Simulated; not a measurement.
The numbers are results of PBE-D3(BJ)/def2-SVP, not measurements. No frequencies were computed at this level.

Input:
```yaml
crystal:
  periodic: [false, false, false]
  atoms:
    - { symbol: Si, position_ang: [2.176539, -0.000009, 1.53901] }
    - { symbol: Si, position_ang: [0.000017, 2.176536, 1.539014] }
    - { symbol: Si, position_ang: [-2.176528, 0.000014, 1.539025] }
    - { symbol: Si, position_ang: [-0.000006, -2.176531, 1.539022] }
    - { symbol: Si, position_ang: [2.176528, -0.000014, -1.539025] }
    - { symbol: Si, position_ang: [0.000006, 2.176531, -1.539022] }
    - { symbol: Si, position_ang: [-2.176539, 0.000009, -1.53901] }
    - { symbol: Si, position_ang: [-0.000017, -2.176536, -1.539014] }
    - { symbol: O, position_ang: [1.333834, 1.333817, 1.886277] }
    - { symbol: O, position_ang: [1.33382, -1.333824, 1.886282] }
    - { symbol: O, position_ang: [2.667639, -0.000014, -0.000009] }
    - { symbol: O, position_ang: [-1.333807, 1.333831, 1.886286] }
    - { symbol: O, position_ang: [0.000014, 2.667639, -0.000005] }
    - { symbol: O, position_ang: [-1.333821, -1.33381, 1.886291] }
    - { symbol: O, position_ang: [-2.667639, 0.000014, 0.000009] }
    - { symbol: O, position_ang: [-0.000014, -2.667639, 0.000005] }
    - { symbol: O, position_ang: [1.333821, 1.33381, -1.886291] }
    - { symbol: O, position_ang: [1.333807, -1.333831, -1.886286] }
    - { symbol: O, position_ang: [-1.33382, 1.333824, -1.886282] }
    - { symbol: O, position_ang: [-1.333834, -1.333817, -1.886277] }
    - { symbol: H, position_ang: [3.354339, -0.000013, 2.371843] }
    - { symbol: H, position_ang: [0.000026, 3.354335, 2.371849] }
    - { symbol: H, position_ang: [-3.354323, 0.000022, 2.371867] }
    - { symbol: H, position_ang: [-0.000009, -3.354327, 2.371861] }
    - { symbol: H, position_ang: [3.354323, -0.000022, -2.371867] }
    - { symbol: H, position_ang: [0.000009, 3.354327, -2.371861] }
    - { symbol: H, position_ang: [-3.354339, 0.000013, -2.371843] }
    - { symbol: H, position_ang: [-0.000026, -3.354335, -2.371849] }
basis:
  gaussian: { orbitals: def2-svp }
hamiltonian:
  xc: pbe
  dispersion: d3bj
relax:
  max_steps: 150
  f_tol: 0.02
scf:
  lower_state_search: "off"
```

Output:

```
Functional definition: PBE
these checks for a lower state are left out or cut short: stability, starts, cluster_reference, orbital_swaps, neighbouring_geometries, increment
3748 factors; their error is unknown
mean field evaluation 1: about -87598.0272 eV, gradient 1.7e2 eV
mean field evaluation 2: about -87479.2314 eV, gradient 3.0e2 eV
mean field evaluation 4: about -87648.7218 eV, gradient 4.0e0 eV
mean field evaluation 8: about -87648.7846 eV, gradient 1.1e-1 eV
mean field evaluation 16: about -87648.5139 eV, gradient 4.4e-4 eV
mean field -87648.51390901 eV, -3221.0234758597 hartree, gradient 4.1e-6 eV, S^2 0.000000; 0 other end points of the search recorded, 0 dependent functions left out
reference -87648.51396781 eV, -3221.0234780206 hartree; 108, 108 occupied and 244, 244 virtual orbitals, 3748 factors
relax step   1: F+E_penalty+E_count = -87650.00308494 eV  Δ(F+E_penalty+E_count) = +0.000e0 eV  max|allowed force component| = 1.513e0 eV/Å  Δτ_max = 0.0000 Å  (19 SCF iters, accepted)
these checks for a lower state are left out or cut short: stability, starts, cluster_reference, orbital_swaps, neighbouring_geometries, increment
3748 factors; their error is unknown
mean field -87649.51387033 eV, -3221.0602237605 hartree, gradient 8.0e-6 eV, S^2 0.000000; 0 other end points of the search recorded, 0 dependent functions left out
reference -87649.51393002 eV, -3221.0602259538 hartree; 108, 108 occupied and 244, 244 virtual orbitals, 3748 factors
relax step   2: F+E_penalty+E_count = -87650.95949564 eV  Δ(F+E_penalty+E_count) = -9.564e-1 eV  max|allowed force component| = 9.533e-1 eV/Å  Δτ_max = 0.0745 Å  (20 SCF iters, accepted)
these checks for a lower state are left out or cut short: stability, starts, cluster_reference, orbital_swaps, neighbouring_geometries, increment
3748 factors; their error is unknown
mean field evaluation 32: about -87650.1314 eV, gradient 1.0e-1 eV
mean field -87649.85862209 eV, -3221.0728931540 hartree, gradient 1.5e-6 eV, S^2 0.000000; 0 other end points of the search recorded, 0 dependent functions left out
reference -87649.85868233 eV, -3221.0728953676 hartree; 108, 108 occupied and 244, 244 virtual orbitals, 3748 factors
relax step   3: F+E_penalty+E_count = -87651.26314004 eV  Δ(F+E_penalty+E_count) = -3.036e-1 eV  max|allowed force component| = 7.181e-2 eV/Å  Δτ_max = 0.0582 Å  (23 SCF iters, accepted)
these checks for a lower state are left out or cut short: stability, starts, cluster_reference, orbital_swaps, neighbouring_geometries, increment
3748 factors; their error is unknown
mean field -87649.86100799 eV, -3221.0729808340 hartree, gradient 3.8e-6 eV, S^2 0.000000; 0 other end points of the search recorded, 0 dependent functions left out
reference -87649.86106823 eV, -3221.0729830477 hartree; 108, 108 occupied and 244, 244 virtual orbitals, 3748 factors
relax step   4: F+E_penalty+E_count = -87651.26390555 eV  Δ(F+E_penalty+E_count) = -7.655e-4 eV  max|allowed force component| = 1.228e-2 eV/Å  Δτ_max = 0.0024 Å  (13 SCF iters, accepted)
Total energy: -87651.26396579 eV, -3221.1245385822 hartree
Atom 0 at     2.255707    -0.000009     1.595012 Å, force     0.009042    -0.000000     0.006404 eV/Å
Atom 1 at     0.000018     2.255704     1.595016 Å, force     0.000000     0.009043     0.006404 eV/Å
Atom 2 at    -2.255696     0.000015     1.595028 Å, force    -0.009042     0.000000     0.006404 eV/Å
Atom 3 at    -0.000006    -2.255699     1.595024 Å, force    -0.000000    -0.009043     0.006404 eV/Å
Atom 4 at     2.255696    -0.000015    -1.595028 Å, force     0.009042    -0.000000    -0.006404 eV/Å
Atom 5 at     0.000006     2.255699    -1.595024 Å, force     0.000000     0.009043    -0.006404 eV/Å
Atom 6 at    -2.255707     0.000009    -1.595012 Å, force    -0.009042     0.000000    -0.006404 eV/Å
Atom 7 at    -0.000018    -2.255704    -1.595016 Å, force    -0.000000    -0.009043    -0.006404 eV/Å
Atom 8 at     1.359205     1.359188     1.922178 Å, force    -0.006139    -0.006139    -0.008687 eV/Å
Atom 9 at     1.359191    -1.359195     1.922183 Å, force    -0.006139     0.006139    -0.008687 eV/Å
Atom 10 at     2.718388    -0.000014    -0.000009 Å, force    -0.012281     0.000000     0.000000 eV/Å
Atom 11 at    -1.359178     1.359202     1.922187 Å, force     0.006139    -0.006139    -0.008687 eV/Å
Atom 12 at     0.000014     2.718387    -0.000005 Å, force    -0.000000    -0.012281     0.000000 eV/Å
Atom 13 at    -1.359192    -1.359181     1.922193 Å, force     0.006139     0.006139    -0.008687 eV/Å
Atom 14 at    -2.718388     0.000014     0.000009 Å, force     0.012281    -0.000000    -0.000000 eV/Å
Atom 15 at    -0.000014    -2.718387     0.000005 Å, force     0.000000     0.012281    -0.000000 eV/Å
Atom 16 at     1.359192     1.359181    -1.922193 Å, force    -0.006139    -0.006139     0.008687 eV/Å
Atom 17 at     1.359178    -1.359202    -1.922187 Å, force    -0.006139     0.006139     0.008687 eV/Å
Atom 18 at    -1.359191     1.359195    -1.922183 Å, force     0.006139    -0.006139     0.008687 eV/Å
Atom 19 at    -1.359205    -1.359188    -1.922178 Å, force     0.006139     0.006139     0.008687 eV/Å
Atom 20 at     3.464096    -0.000014     2.449470 Å, force    -0.002559     0.000000    -0.001812 eV/Å
Atom 21 at     0.000027     3.464092     2.449476 Å, force    -0.000000    -0.002559    -0.001812 eV/Å
Atom 22 at    -3.464079     0.000023     2.449495 Å, force     0.002559    -0.000000    -0.001812 eV/Å
Atom 23 at    -0.000009    -3.464083     2.449489 Å, force     0.000000     0.002559    -0.001812 eV/Å
Atom 24 at     3.464079    -0.000023    -2.449495 Å, force    -0.002559     0.000000     0.001812 eV/Å
Atom 25 at     0.000009     3.464083    -2.449489 Å, force    -0.000000    -0.002559     0.001812 eV/Å
Atom 26 at    -3.464096     0.000014    -2.449470 Å, force     0.002559    -0.000000     0.001812 eV/Å
Atom 27 at    -0.000027    -3.464092    -2.449476 Å, force     0.000000     0.002559     0.001812 eV/Å
Dipole moment:    -0.000000     0.000000    -0.000000 e Å
Checks for a lower state left out: stability, starts, cluster_reference, orbital_swaps, neighbouring_geometries, increment
```

Cost: about 70 core-seconds (a rough figure).
